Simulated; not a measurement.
C$_{3}$F$_{3}$, charge +1, singlet, geometry from GFN2-xTB (a state made from the parent by changing its charge); WB97X-V/6-31G* in the program.

The input:
Input:
```yaml
crystal:
  periodic: [false, false, false]
  atoms:
    - {symbol: C, position_ang: [2.40004799, 0.01917905, 0.08427678]}
    - {symbol: C, position_ang: [1.22799826, 0.00981307, 0.04312069]}
    - {symbol: C, position_ang: [-0.37850545, -0.00302468, -0.01329108]}
    - {symbol: F, position_ang: [-0.68706059, -0.97816105, -0.80250066]}
    - {symbol: F, position_ang: [-0.76382662, -0.19323094, 1.20502668]}
    - {symbol: F, position_ang: [-0.71547332, 1.15408036, -0.47859695]}
basis:
  gaussian:
    orbitals: 6-31G*
hamiltonian:
  xc: {name: wB97X-V}
total_charge: 1
```

It wrote (shortened):

```
Functional definition: wB97X-V
861 factors; their error is unknown
156 factors; integrals over basis functions are off by at most 1.8e-5 eV
mean field evaluation 1: about -11228.8408 eV, gradient 6.9e1 eV
mean field evaluation 2: about -11198.2885 eV, gradient 1.3e2 eV
mean field evaluation 4: about -11237.5823 eV, gradient 7.2e0 eV
mean field evaluation 8: about -11237.6957 eV, gradient 1.7e-1 eV
mean field evaluation 16: about -11237.6781 eV, gradient 1.2e-3 eV
mean field evaluation 32: about -11237.8932 eV, gradient 3.5e0 eV
mean field evaluation 64: about -11237.9141 eV, gradient 2.0e0 eV
mean field evaluation 96: about -11237.9256 eV, gradient 4.4e-2 eV
mean field evaluation 128: about -11237.6818 eV, gradient 7.5e-1 eV
mean field -11237.93001589 eV, -412.9863107412 hartree, gradient 1.9e-6 eV, S^2 0.000000; 9 other end points of the search recorded, 0 dependent functions left out
reference -11237.93001514 eV, -412.9863107138 hartree; 22, 22 occupied and 68, 68 virtual orbitals, 861 factors
Total energy: -11237.93001514 eV, -412.9863107138 hartree
```
